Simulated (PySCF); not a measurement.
**$^{29}$Si shieldings along a series**

GIAO PBE0/pcSseg-1 on GFN2-xTB geometries (PySCF, gas phase, non-relativistic):

| SMILES | IAO charge (e) of Si | σ(Si) (ppm) |
| --- | --- | --- |
| CCc1nc(O[SiH3])no1 | 0.869 | 383.0 |
| C=Cc1nc(O[SiH3])no1 | 0.869 | 382.7 |
| C=Cc1nc(O[SiH2]N)no1 | 1.129 | 371.0 |
| C=Cc1nc(OC[SiH3])no1 | 0.627 | 422.6 |
| C=CCc1nc(O[SiH3])no1 | 0.868 | 382.7 |

Task: Fit σ(Si) as a line in the IAO charge of Si. How well does it hold?

Result: σ = 476.9 − 101.5 x, with x in e; correlation -0.91, rms deviation 7.3 ppm, largest 9.3 ppm at `C=Cc1nc(OC[SiH3])no1`. A charge says how many electrons sit at the atom, not how easily they circulate, so such a line holds only within like compounds.

Task: A further member, `C=Cc1nc(CO[SiH3])no1`, has x = 0.860. What does the line predict, and what does the calculation give?

Result: The line gives 389.6 ppm; the calculation 390.7 ppm, a difference of 1.1 ppm, within the usual scatter of the fit.

Time and hardware: 6 timed runs behind this (PBE0/pcSseg-1 NMR shielding; inputs of 15 to 18 atoms) needed 57 to 94 s of wall time each (median 81 s), on one thread of Arm Neoverse N1. The hosts were shared with other jobs, which can slow a run.
